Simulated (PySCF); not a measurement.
²⁹Si chemical shifts

PySCF 2.14 calculation with geometry: GFN2-xTB and σ from GIAO-PBE0/pcSseg-1; relativity neglected, no solvent model, one conformer, averaged over atoms made equivalent by symmetry, fast rotation or ring inversion.

Shieldings were converted by a linear fit to measured shifts: ²⁹Si (scatter 8.9 ppm rms, 25.8 ppm with the 6 outliers that the fit left out vs TMS, solution or neat liquid). A few per cent of atoms miss by over 2 rms, more outside the fitted compound classes.

Give the ²⁹Si shifts of `N#CCC1(N[SiH2]S)CC1`, `C/C=C\[SiH2][SiH2]SC[SiH3]`, `CN(C)[Si@H]1C[C@H](C#N)C1`, `C=C(CF)[SiH2]N`, `Cc1cnn([SiH](C)C)c1`, `FCC[SiH2]S`, `Cc1ccn([SiH](C)C)n1`.

## Answers


```tsv
compound	environment	δ (ppm)
N#CCC1(N[SiH2]S)CC1	silicon bonded to N, S, 2 H	-36.5
[CH3:1]/[CH:2]=[CH:3]\[SiH2:4][SiH2:5][S:6][CH2:7][SiH3:8]	Si5: silicon bonded to S, Si, 2 H	-49.5
[CH3:1]/[CH:2]=[CH:3]\[SiH2:4][SiH2:5][S:6][CH2:7][SiH3:8]	Si8: silicon bonded to C, 3 H	-64.3
[CH3:1]/[CH:2]=[CH:3]\[SiH2:4][SiH2:5][S:6][CH2:7][SiH3:8]	Si4: silicon bonded to C, Si, 2 H	-83.4
CN(C)[Si@H]1C[C@H](C#N)C1	silicon bonded to 2 C, N, H, in a 4-membered ring	-14.0
C=C(CF)[SiH2]N	silicon bonded to C, N, 2 H	-43.0
Cc1cnn([SiH](C)C)c1	silicon bonded to 2 C, N, H	-11.0
FCC[SiH2]S	silicon bonded to C, S, 2 H	-33.4
Cc1ccn([SiH](C)C)n1	silicon bonded to 2 C, N, H	-13.2
```

Time and hardware: 7 timed runs behind this (PBE0/pcSseg-1 NMR shielding; inputs of 12 to 22 atoms) needed 18 s to 2.9 min of wall time each (median 86 s), on one thread of various Arm Neoverse and Intel Xeon processors (where recorded). Some hosts were shared with other jobs.
